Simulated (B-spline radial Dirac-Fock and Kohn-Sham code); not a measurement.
Electron momentum distribution of U⁸⁸⁺: Compton profiles

System: the U⁸⁸⁺ ion, configuration [He] 2s2.

Input file task.json (cfg lists n, l and occupation; rrms is the nuclear radius in fm):

```json
{"items": [{
  "Z": 92,
  "q": 88,
  "cfg": [[1, 0, 2], [2, 0, 2]],
  "A": 238,
  "rrms": 5.8571,
  "do": ["scatter"],
  "s": [0.0, 0.05, 0.1, 0.15, 0.2, 0.25, 0.3, 0.35, 0.4, 0.45, 0.5, 0.6, 0.7, 0.8, 0.9, 1.0, 1.1, 1.2, 1.4, 1.6, 1.8, 2.0, 2.5, 3.0, 3.5, 4.0, 5.0, 6.0],
  "pz": [0, 0.1, 0.2, 0.3, 0.4, 0.5, 0.6, 0.8, 1.0, 1.2, 1.4, 1.6, 1.8, 2.0, 2.5, 3.0, 4.0, 5.0, 7.0, 10.0, 15.0, 20.0, 30.0, 40.0, 60.0, 100.0],
  "hv_scatter": [1000, 2000, 10000, 17479.3, 20000, 30000, 50000, 1000000]
}]}
```

Launch: `python xray_run.py task.json out`

Calculated with a radial finite-basis atomic code, using the impulse approximation on Dirac-Fock orbitals of the configuration average with a finite nucleus. pz is in atomic units of momentum; subshell profiles are per electron, for a selection of subshells; open shells are spread over both j values by their weights.

```
 pz   J total  J 1s1/2   J 2s1/2
  0   0.06559  0.00739    0.0254
  1   0.06545  0.00738    0.0253
1.2   0.06538  0.00738    0.0253
1.4   0.06531  0.00738    0.0253
1.6   0.06523  0.00738    0.0252
1.8   0.06513  0.00738    0.0252
  2   0.06502  0.00738    0.0251
2.5   0.06471  0.00737    0.0250
  3   0.06433  0.00737    0.0248
  4   0.06337  0.00735    0.0243
  5   0.06217  0.00734    0.0237
  7   0.05910  0.00729    0.0223
 10   0.05325  0.00719    0.0194
 15   0.04199  0.00696    0.0140
 20   0.03141  0.00665   0.00905
 30   0.01761  0.00588   0.00293
 40   0.01198  0.00500  0.000991
 60  0.008007  0.00334  0.000662
100  0.003376  0.00133  0.000360
```

J(0) = 0.06559. The 2s1/2 subshell gives the largest part, 77 %.

Mean momentum ⟨p⟩ by subshell (a.u.): 1s1/2 112, 2s1/2 41.5.
